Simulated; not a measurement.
Values are calculated unless marked as measured or tabulated.
Neutral mendelevium, configuration [Hg] 5f14 6p5 7s2 (not the ground configuration). Level of theory: scalar-relativistic Kohn-Sham, LDA (Slater exchange, VWN5 correlation), spin-polarised, spherical densities, finite nucleus; open shells are filled with parallel spins first (spin-orbit coupling, left out, can overturn this in heavy ions); Fermi nuclear charge, rms radius 5.89 fm (estimated from 0.836 A^(1/3) + 0.57 fm) (a radial shooting solver on a logarithmic mesh with Libxc functionals).

Unscreened Slater integrals over Kohn-Sham orbitals (cm^-1). They are taken over the spin-up orbitals. Empty in this configuration: 7p.

F0(7s,7s): 53061
F0(7s,5f): 68016
G3(7s,5f): 3505.0
F0(7s,6p): 66138
G1(7s,6p): 6594.4
F0(7s,7p): 38693
G1(7s,7p): 18262
F0(5f,5f): 181270
F2(5f,5f): 87829
F4(5f,5f): 56832
F6(5f,5f): 41571
F0(5f,6p): 140760
F2(5f,6p): 60101
G2(5f,6p): 39329
G4(5f,6p): 28682
F0(5f,7p): 42833
F2(5f,7p): 4587.3
G2(5f,7p): 1123.9
G4(5f,7p): 968.37
F0(6p,6p): 123940
F2(6p,6p): 67250
F0(6p,7p): 42222
F2(6p,7p): 6880.7
G0(6p,7p): 1081.5
G2(6p,7p): 1434.4
F0(7p,7p): 32465
F2(7p,7p): 17097

Derived for the open shells (J is the average intra-shell exchange parameter used in DFT+U). 6p: J = F2/5 = 13450 cm^-1.

The run behind this took 0.7 s on one thread (processor not recorded).
